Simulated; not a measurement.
Q: The mean radii <r> (bohr) of the occupied orbitals of an atom or ion are listed with their occupations. Calculated with a radial shooting solver on a logarithmic mesh with Libxc functionals: scalar-relativistic Kohn-Sham, PBE, spin-unpolarised, spherical densities, point nucleus.

orbital  occ.      <r>
1s          2  0.01502
2s          2  0.06258
2p          6  0.05724
3s          2   0.1521
3p          3   0.1518

Name the element and its charge.

A: Z = 86, radon, charge +71: Rn71+ in [Ne] 3s2 3p3. The 1s radius gives Z: for a bare nucleus <r> = (2 gamma + 1)/(2Z) with gamma = sqrt(1 - (Z/c)^2), 0.01487 bohr for Z = 86, and screening makes it slightly larger (0.01502 here). The occupations add up to 15, and the charge is Z minus that.

Cost: the run behind this took 0.1 s of wall time on one thread (processor not recorded).
